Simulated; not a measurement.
Gas-phase electronic energies from the program, PBE0-D4/def2-TZVP geometries. CCSD(T)/CBS is the MP2 limit (def2-TZVPP, def2-QZVPP) plus CCSD(T) − MP2 in def2-TZVPP, frozen cores. Functionals use def2-TZVPP. One conformer a species, not always the lowest.

Reaction (substitution at a C–Si bond): `C=C[Si](O)(O)O` + `CCO` → `C=COCC` + `O[SiH](O)O`

```json
{"level": "r2SCAN-D4", "ΔE (kcal/mol)": "9.1"}
{"level": "r2SCANh-D4", "ΔE (kcal/mol)": "9.4"}
{"level": "ωB97X-V", "ΔE (kcal/mol)": "9.5"}
{"level": "revPBE", "ΔE (kcal/mol)": "9.1"}
{"level": "PBE0", "ΔE (kcal/mol)": "9.4"}
{"level": "r2SCANh", "ΔE (kcal/mol)": "9.3"}
{"level": "HF/def2-TZVPP", "ΔE (kcal/mol)": "10.1"}
{"level": "SCS-MP2/def2-QZVPP", "ΔE (kcal/mol)": "10.9"}
```

(1) What does CCSD(T)/CBS give? (An estimate is asked.)

Largest T1 diagnostic among the species: 0.012.

Answers

(1) The program gave: +11.4 kcal/mol. The listed levels differ from it by -2.3, -2.0, -1.9, -2.3, -2.0, -2.1, -1.3, -0.5 kcal/mol.

In def2-TZVPP, CCSD(T) changes the Hartree–Fock value by +0.9 kcal/mol (the triples alone add −0.3 kcal/mol) and MP2 changes it by +0.8 kcal/mol. From PBE to PBE0 (25 % exact exchange), in def2-TZVPP and without D4, ΔE moves by +1.1 kcal/mol. At CCSD(T), def2-SVP lies −3.5 kcal/mol from the extrapolated value and def2-TZVPP −0.4 kcal/mol.

CCSD(T)/CBS has its own doubt, a few kJ/mol and more with outer-core shells, so smaller differences from it don't rank the levels.

Wall times of runs on species here (8 to 13 atoms): PBE0-D4/def2-TZVPP single point (4 runs), 2.2 to 3.8 s each; CCSD(T)/def2-SVP single point (4 runs), 2 to 11 s each; MP2/def2-QZVPP single point (4 runs), 13 to 34 s each; CCSD(T)/def2-TZVPP single point (4 runs), 30 s to 6.3 min each. They ran on 2 to 4 threads of Arm Neoverse V1 (where recorded). Some hosts were shared with other jobs. The program was a development build.
